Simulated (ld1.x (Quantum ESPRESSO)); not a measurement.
Np, RRKJ: configuration errors across variants

```json
{
 "Element": "neptunium (Np)",
 "Generator": "ld1.x (Quantum ESPRESSO) 7.5",
 "Type": "norm-conserving RRKJ (Kleinman–Bylander form)",
 "Functional": "PBE",
 "Relativity": "fully relativistic",
 "Frozen core": "[Xe] 4f14 5d10",
 "Valence charge": "15",
 "Reference configuration": "5f3 6s2 6p6 6d2 7s2 7p0",
 "Partial waves": "6s (bound): rc 2.00 bohr; 6d (bound): rc 2.50 bohr; 5f (bound): rc 1.60 bohr; 6p (bound): rc 1.70 bohr",
 "Local potential": "the p channel",
 "Core correction": "none",
 "rho0": "0.005"
}
```

Open shells are filled in proportion to 2j + 1 (rel_dist='average').

Occupied shells without a wave of their own: 7s. They enter only through the test configuration that unscreens the potential.

All-electron excitation energies from the reference (eV): (1) 5f4 6s2 6p6 6d1 7s2 7p0 -3.024; (2) 5f4 6s2 6p6 6d1 7s1 7p0 3.802; (3) 5f4 6s2 6p6 6d1 7s0 7p0 16.058; (4) 5f4 6s1 6p6 6d1 7s2 7p0 51.734; (5) 5f5 6s2 6p6 6d1 7s0 7p0 4.472; (6) 5f3 6s2 6p6 6d1 7s2 7p0 6.353; (7) 5f4 6s2 6p6 6d1 7s1.5 7p0 -0.253.

For the base: The 7s level has no wave, so the channel is fitted at the deeper level alone: the likely source of the large errors.

On the changes marked as counting shells twice: ld1.x takes every shell without a wave as core, so the model core holds the marked electrons as well and exchange and correlation see them twice. This cancels in the reference configuration, but the file is broken for other ones, and its errors say nothing about a proper core correction.

Tests that are not counted but printed errors over 1 eV. “wave 6p (bound): rc 1.70 bohr becomes 6p (bound): rc 1.22 bohr”: all (the test run did not reproduce the reference configuration, from which every error is measured).

5 further variants failed, have other tests or another functional or relativity, and are left out.

The file “base” misses its own reference levels by 7.2 eV. The file “wave 5f (bound): rc 1.60 bohr becomes 5f (bound): rc 2.02 bohr” misses its own reference levels by 7.2 eV. The file “wave 6p (bound): rc 1.70 bohr becomes 6p (bound): rc 1.22 bohr” misses its own reference levels by 8.7 eV. The file “core correction a·sin(br)/r model core inside 1.06 bohr (7s counted twice)” misses its own reference levels by 7.2 eV. The file “wave 6s (bound): rc 2.00 bohr becomes 6s (bound): rc 2.50 bohr” misses its own reference levels by 7.2 eV. The file “all radii scaled by about 0.87 (s 1.74, p 1.48, d 2.18, f 1.40 bohr)” misses its own reference levels by 7.5 eV.

Errors AE − PS in meV (a dash: test not solved or not reliable):

```tsv
change	(1)	(2)	(3)	(4)	(5)	(6)	(7)	bound ghosts
base	-33	-178	-409	+13	-244	-7.6	-96	not determined
wave 5f (bound): rc 1.60 bohr becomes 5f (bound): rc 2.02 bohr	+76	-70	-300	+80	+60	-6.8	+12	not determined
wave 6p (bound): rc 1.70 bohr becomes 6p (bound): rc 1.22 bohr	–	–	–	–	–	–	–	not determined
core correction a·sin(br)/r model core inside 1.06 bohr (7s counted twice)	-90	-366	-968	-64	-657	-56	-190	not determined
wave 6s (bound): rc 2.00 bohr becomes 6s (bound): rc 2.50 bohr	-31	-180	-418	+20	-237	-7.7	-96	not determined
all radii scaled by about 0.87 (s 1.74, p 1.48, d 2.18, f 1.40 bohr)	+245	-586	-1955	-102	-215	+3.3	-118	not determined
```

Problem. Give the same row for: wave 6d (bound): rc 2.50 bohr becomes 6d (bound): rc 3.20 bohr.

Solution. -18, -165, -398, +17, -218, -6.4, -83; bound ghosts: not determined.

Cost: 7 timed runs behind this took 3.4 to 12 s of wall time each (median 3.5 s), on one thread (processor not recorded).
